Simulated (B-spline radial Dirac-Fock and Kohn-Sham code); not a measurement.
**Photoemission from Am at Al Kα (taken as 1486.9 eV), detector at θ = 30°, φ = 0°**

System: atomic americium in the configuration 1s2 2s2 2p6 3s2 3p6 3d10 4s2 4p6 4d10 4f14 5s2 5p6 5d10 5f7 6s2 6p6 7s2. Level of theory: Dirac-Hartree-Slater photoionisation with a Latter tail; cross sections with all multipoles, angular parameters from the dipole term and its interference with E2; a radial B-spline solver. Thresholds are tabulated edges, those marked * orbital energies of the model. For linearly polarised light dσ/dΩ = σ/(4π) [1 + β P₂(cos θ) + (δ + γ cos²θ) sin θ cos φ], with θ from the polarisation vector and φ the angle between the beam and the projection of the electron momentum on the plane normal to the polarisation. The dipole factor is 1 + βP₂ and the non-dipole term is the rest of the bracket. Open shells are filled statistically over j.

Input of the calculation (task.json; shells as n, l, electrons):

```json
{"items": [{
  "Z": 95,
  "q": 0,
  "cfg": [[1, 0, 2], [2, 0, 2], [2, 1, 6], [3, 0, 2], [3, 1, 6], [3, 2, 10], [4, 0, 2], [4, 1, 6], [4, 2, 10], [4, 3, 14], [5, 0, 2], [5, 1, 6], [5, 2, 10], [5, 3, 7], [6, 0, 2], [6, 1, 6], [7, 0, 2]],
  "A": 243,
  "rrms": 5.9048,
  "do": "xps",
  "hv": [52.1, 60, 61.2, 73.5, 80, 90.7, 129.0, 130.0, 200, 266.0, 393.0, 400, 493.0, 635.0, 665.0, 800, 860.0, 864.0, 888.0, 1486.9, 2100.0, 2610.0, 4000, 4410.0, 5000.0, 5414.7, 8850.0, 9740.0, 10500.0, 10800.0],
  "edges": {"K": 124982.0, "L1": 23808.0, "L2": 22952.0, "L3": 18510.0, "M1": 6133.0, "M2": 5739.0, "M3": 4698.0, "M4": 4096.0, "M5": 3890.0, "N1": 1620.0, "N2": 1438.0, "N3": 1165.0, "N4": 880.0, "N5": 829.0, "N6": 461.0, "N7": 446.0, "O1": 365.0, "O2": 298.0, "O3": 219.0, "O4": 116.0, "O5": 106.0}
}]}
```

Launch: `python xray2_run.py task.json out`

```
subshell  threshold (eV)  σ (kb)      β      γ       δ  dipole factor  non-dipole term  dσ/dΩ (kb/sr)
   4p1/2          1438.0    20.0  -0.68  -0.70   0.302          0.574           -0.111          0.738
   4p3/2          1165.0     114   0.49   0.20   0.128          1.308           +0.139           13.1
   4d3/2           880.0     161   0.43   0.19   0.090          1.270           +0.118           17.8
   4d5/2           829.0     248   0.80   0.22   0.058          1.501           +0.111           31.8
   4f5/2           461.0     345   0.88   0.00   0.046          1.547           +0.022           43.1
   4f7/2           446.0     438   0.90   0.00   0.048          1.564           +0.025           55.4
      5s           365.0    10.5   1.53   0.71   0.002          1.959           +0.267           1.86
   5p1/2           298.0    9.25   1.26   0.68   0.000          1.787           +0.254           1.50
   5p3/2           219.0    33.4   1.23   0.34   0.005          1.771           +0.132           5.06
   5d3/2           116.0    36.1   1.00   0.10   0.000          1.627           +0.036           4.78
   5d5/2           106.0    53.3   1.26   0.05   0.001          1.787           +0.020           7.66
   5f5/2           7.62*    14.3   1.06   0.06   0.044          1.663           +0.044           1.94
   5f7/2           6.29*    17.7   1.07   0.07   0.046          1.671           +0.047           2.42
      6s          54.53*    2.37   1.58   0.64   0.001          1.988           +0.241          0.419
   6p1/2          34.60*    1.77   1.38   0.62  -0.010          1.860           +0.226          0.294
   6p3/2          23.31*    5.30   1.30   0.31  -0.001          1.815           +0.116          0.815
      7s           5.29*   0.200   1.59   0.63   0.001          1.992           +0.237         0.0354
```
